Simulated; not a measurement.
# Molecular dynamics of H3Au12C

input.yaml

```yaml
accuracy: low
crystal:
  lattice:
    - [5.769991, 0.0, 0.0]
    - [2.884996, 4.996959, 0.0]
    - [0.0, 0.0, 19.711178]
  atoms:
    - { symbol: Au, position: [0.1666667, 0.1666667, 0.0507326] }
    - { symbol: Au, position: [0.6666667, 0.1666667, 0.0507326] }
    - { symbol: Au, position: [0.1666667, 0.6666667, 0.0507326] }
    - { symbol: Au, position: [0.6666667, 0.6666667, 0.0507326] }
    - { symbol: Au, position: [-0.1666667, 0.3333333, 0.1702379] }
    - { symbol: Au, position: [0.3333333, 0.3333333, 0.1702379] }
    - { symbol: Au, position: [-0.1666667, 0.8333333, 0.1702379] }
    - { symbol: Au, position: [0.3333333, 0.8333333, 0.1702379] }
    - { symbol: Au, position: [0.0, 0.0, 0.2897431] }
    - { symbol: Au, position: [0.5, 0.0, 0.2897431] }
    - { symbol: Au, position: [0.0, 0.5, 0.2897431] }
    - { symbol: Au, position: [0.5, 0.5, 0.2897431] }
    - { symbol: C, position: [0.6701009, 0.1348217, 0.4764293] }
    - { symbol: H, position: [0.7786994, -0.0712027, 0.494693] }
    - { symbol: H, position: [0.7666584, 0.2444078, 0.494693] }
    - { symbol: H, position: [0.4638905, 0.2332603, 0.494693] }
basis:
  ecutwfc: 420.0
kpoints:
  mp_grid: { grid: [2, 2, 1] }
hamiltonian:
  xc: pbe
scf:
  occupations: { method: fermi_dirac, width: 0.1 }
  lower_state_search: "off"
  max_iter: 53
md:
  timestep: 0.5
  n_steps: 200
  ensemble: nve
  initial_velocities: zero
  seed: 51690
  initial_site_velocities:
    - { site: 12, velocity: [0.0, 0.0, -0.016022] }
    - { site: 13, velocity: [0.0, 0.0, -0.016022] }
    - { site: 14, velocity: [0.0, 0.0, -0.016022] }
    - { site: 15, velocity: [0.0, 0.0, -0.016022] }
  constraints: [{ sites: [0, 1, 2, 3] }]
```

Command:

```bash
$ dft run input.yaml --threads 2 --pin off --max-ram 5120MiB --backend cpu --events-out ev --progress --plain --runs-dir out
```

It starts from an unrelaxed structure (largest force component 1.37 eV/Å).

Output, in part (step lines):

```
md step     0: t =     0.00 fs  T =   128.9 K  F+E_penalty+E_count = -158084.26553388 eV  E_kin = 0.200007 eV  conserved = -158084.06552670 eV  (14 SCF iters)
md step     1: t =     0.50 fs  T =   133.4 K  F+E_penalty+E_count = -158084.27250735 eV  E_kin = 0.206973 eV  conserved = -158084.06553388 eV  (7 SCF iters)
md step     2: t =     1.00 fs  T =   140.7 K  F+E_penalty+E_count = -158084.28372224 eV  E_kin = 0.218170 eV  conserved = -158084.06555231 eV  (7 SCF iters)
md step     3: t =     1.50 fs  T =   150.4 K  F+E_penalty+E_count = -158084.29887943 eV  E_kin = 0.233299 eV  conserved = -158084.06558064 eV  (8 SCF iters)
md step     4: t =     2.00 fs  T =   162.4 K  F+E_penalty+E_count = -158084.31752540 eV  E_kin = 0.251909 eV  conserved = -158084.06561642 eV  (8 SCF iters)
md step     5: t =     2.50 fs  T =   176.3 K  F+E_penalty+E_count = -158084.33908910 eV  E_kin = 0.273432 eV  conserved = -158084.06565675 eV  (3 SCF iters)
md step     6: t =     3.00 fs  T =   191.6 K  F+E_penalty+E_count = -158084.36292547 eV  E_kin = 0.297226 eV  conserved = -158084.06569912 eV  (2 SCF iters)
md step     7: t =     3.50 fs  T =   208.0 K  F+E_penalty+E_count = -158084.38835880 eV  E_kin = 0.322618 eV  conserved = -158084.06574109 eV  (3 SCF iters)
[... lines left out ...]
md step   199: t =    99.50 fs  T =  1058.4 K  F+E_penalty+E_count = -158085.70820304 eV  E_kin = 1.641630 eV  conserved = -158084.06657349 eV  (4 SCF iters)
md step   200: t =   100.00 fs  T =  1048.9 K  F+E_penalty+E_count = -158085.69354204 eV  E_kin = 1.627021 eV  conserved = -158084.06652147 eV  (9 SCF iters)
```

The steps, from the saved trajectory:

| time (fs) | T (K) | potential energy less start (eV) | conserved less start (meV/atom) |
| --- | --- | --- | --- |
| 0 | 129 | 0.000 | 0.00 |
| 3 | 192 | -0.097 | -0.01 |
| 6 | 291 | -0.252 | -0.02 |
| 9 | 360 | -0.359 | -0.02 |
| 12 | 376 | -0.384 | -0.02 |
| 15 | 348 | -0.340 | -0.02 |
| 18 | 305 | -0.273 | -0.01 |
| 21 | 295 | -0.257 | 0.00 |
| 24 | 351 | -0.344 | -0.01 |
| 27 | 454 | -0.504 | -0.02 |
| 30 | 559 | -0.668 | -0.02 |
| 33 | 643 | -0.798 | -0.02 |
| 36 | 675 | -0.847 | -0.03 |
| 39 | 645 | -0.801 | -0.02 |
| 42 | 629 | -0.776 | 0.00 |
| 45 | 713 | -0.906 | -0.01 |
| 48 | 865 | -1.142 | -0.03 |
| 51 | 950 | -1.275 | -0.04 |
| 54 | 930 | -1.244 | -0.03 |
| 57 | 834 | -1.093 | -0.02 |
| 60 | 744 | -0.954 | -0.01 |
| 63 | 718 | -0.913 | -0.01 |
| 66 | 766 | -0.989 | -0.03 |
| 69 | 747 | -0.960 | -0.08 |
| 72 | 499 | -0.575 | -0.04 |
| 75 | 223 | -0.145 | 0.02 |
| 78 | 223 | -0.145 | 0.00 |
| 81 | 409 | -0.436 | -0.08 |
| 84 | 435 | -0.476 | -0.04 |
| 87 | 414 | -0.442 | -0.02 |
| 90 | 485 | -0.552 | 0.00 |
| 93 | 722 | -0.921 | -0.03 |
| 96 | 972 | -1.309 | -0.06 |
| 99 | 1062 | -1.449 | -0.07 |

The run went to its last step. The conserved energy stayed within 0.079 meV per atom of its start (net change -0.062 meV per atom), so the integration is sound. A run of 0.1 ps of so small a system gives no equilibrium averages. Limits of this set-up: coarse k mesh, thin slab, slab without dipole correction, odd electron count without spin, a typed lattice constant that wasn't relaxed here, low accuracy level.

Mean squared displacements from the first frame to the last: Au 0.01 Å², C 2.64 Å², H 2.33 Å².

Last frame:

```xyz
16
Lattice="5.7700 0.0000 0.0000 2.8850 4.9970 0.0000 0.0000 0.0000 19.7112" Properties=species:S:1:pos:R:3
Au 1.442 0.833 1.000
Au 4.327 0.833 1.000
Au 2.885 3.331 1.000
Au 5.770 3.331 1.000
Au -0.007 1.660 3.381
Au 2.891 1.659 3.377
Au 1.441 4.172 3.371
Au 4.332 4.170 3.447
Au 0.016 -0.011 5.850
Au 2.876 -0.006 5.866
Au 1.443 2.497 5.811
Au 4.326 2.527 5.834
C 4.132 0.490 7.782
H 4.317 -0.396 8.395
H 5.067 1.112 7.934
H 3.410 1.036 8.406
```

Time of the run: 14 min on 2 threads of AMD EPYC 7R13 Processor (Zen 3), on a shared host, peak memory 1.3 GiB.
